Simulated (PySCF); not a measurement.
Excitations are Tamm–Dancoff values on a coarser integration grid. The basis has no diffuse functions, so Rydberg states are missing or too high.

## H4GeSi (charge 0, multiplicity 1)

All values below come from PySCF with PBE-D3(BJ)/def2-TZVP // CAM-B3LYP-D3(BJ)/def2-TZVP. In this run the bonds changed from the drawn structure [SiH2]=[GeH2].

```json
{
 "HOMO": "-5.66 eV",
 "dipole_moment": "0.43 D",
 "LUMO": "-4.14 eV",
 "HOMO–LUMO gap": "1.52 eV",
 "S1 excitation (TDA)": "1.98 eV",
 "S1 oscillator strength": "0.003",
 "T1 excitation (TDA)": "1.04 eV",
 "S1–T1 gap (TDA)": "0.95 eV",
 "vertical ionisation energy (Delta-SCF)": "8.65 eV",
 "total_energy": "-2368.3841 Ha",
 "cost": "around 100 core-seconds (rough)"
}
```

```xyz
6

Si     0.5399     0.2432     0.1429
Ge    -1.3417    -0.1557    -1.3738
H      1.6071     1.0886    -0.4421
H      1.1533    -1.0468     0.5476
H     -2.0038    -1.0515    -0.2423
H      0.0452     0.9222     1.3677
```
